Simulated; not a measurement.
Computed with an electronic-structure code on PBE0-D4/def2-TZVP structures; ΔE is electronic, products minus reactants. CCSD(T)/CBS is the MP2 limit (def2-TZVPP, def2-QZVPP) plus CCSD(T) − MP2 in def2-TZVPP, frozen cores. Functionals use def2-TZVPP. HSE06 is defined as in plane-wave codes.

Reaction (formal exchange of groups at the Si–C bond): `O=C1OC1[SiH3]` + `F[CH2][AlH2]` → `[AlH2][CH2][SiH3]` + `O=C1OC1F`

`O=C1OC1[SiH3]`:

Cartesian coordinates in Å:
```
O 2.487 -0.521 -0.910
C 1.338 -0.252 -0.955
O 0.262 -0.591 -1.642
C 0.153 0.459 -0.528
Si -0.875 -0.051 0.965
H 0.017 1.457 -0.942
H -2.310 -0.044 0.589
H -0.449 -1.404 1.389
H -0.624 0.947 2.034
```

`F[CH2][AlH2]`:

Cartesian coordinates in Å:
```
F -0.713 0.759 -1.583
C -0.062 0.803 -0.347
Al 0.105 -0.988 0.482
H -0.617 1.498 0.298
H 0.921 1.270 -0.504
H -0.461 -2.277 -0.242
H 0.827 -1.066 1.895
```

`[AlH2][CH2][SiH3]`:

```xyz
10

Al   -1.451    1.056    0.039
C    -0.439   -0.565   -0.339
Si    1.355   -0.468    0.169
H    -2.180    1.225    1.439
H    -1.531    2.210   -1.048
H    -0.889   -1.412    0.191
H    -0.470   -0.777   -1.413
H     1.466   -0.205    1.631
H     2.033    0.654   -0.540
H     2.106   -1.718   -0.130
```

`O=C1OC1F`:

Cartesian coordinates in Å:
```
O 1.314 1.082 -1.079
C 0.438 0.507 -0.542
O -0.848 0.202 -0.754
C -0.215 -0.286 0.472
F -0.041 -1.605 0.512
H -0.648 0.100 1.390
```

(1) Is it downhill or uphill in electronic energy at CCSD(T)/CBS, and by how much? (Best estimate.)

(2) What do these levels give: PBE-D4, r2SCAN-D4, B97M-V, CAM-B3LYP-D4, BLYP, HSE06, CAM-B3LYP, CCSD(T)/def2-SVP, CCSD(T)/def2-TZVPP, MP2/def2-QZVPP, SCS-MP2/def2-QZVPP, MP2/CBS(def2)? (Estimate.)

Largest T1 diagnostic among the species: 0.016.

Results:

(1) The calculation gave: Downhill: ΔE = -15.0 kcal/mol.

(2) The program gave: PBE-D4 -16.0, r2SCAN-D4 -16.9, B97M-V -17.0, CAM-B3LYP-D4 -14.5, BLYP -12.4, HSE06 -16.5, CAM-B3LYP -14.2, CCSD(T)/def2-SVP -17.2, CCSD(T)/def2-TZVPP -16.1, MP2/def2-QZVPP -16.6, SCS-MP2/def2-QZVPP -15.1, MP2/CBS(def2) -16.2 kcal/mol.

From PBE to PBE0 (25 % exact exchange), in def2-TZVPP and without D4, ΔE moves by −0.8 kcal/mol. At CCSD(T), def2-SVP lies −2.2 kcal/mol from the extrapolated value and def2-TZVPP −1.1 kcal/mol. In def2-TZVPP, CCSD(T) changes the Hartree–Fock value by −2.5 kcal/mol (the triples alone add −0.4 kcal/mol) and MP2 changes it by −3.6 kcal/mol.

Wall-clock times of runs on species here (6 to 10 atoms): PBE-D4/def2-TZVPP single point (4 runs), 1.6 to 3.5 s each; CCSD(T)/def2-SVP single point (4 runs), 0.8 to 6 s each; B3LYP-D4/def2-TZVPP single point (4 runs), 2.1 to 6 s each; B97M-V/def2-TZVPP single point (4 runs), 4.6 to 12 s each; PBE0-D4/def2-TZVP relaxation (4 runs), 10 to 41 s each; PBE0-D4/def2-TZVP vibrational analysis (4 runs), 45 s to 3 min each. They ran on 2 threads of Arm Neoverse V1 or Intel Xeon 6975P-C. The hosts were shared, so the times are rough. The program was a development build.
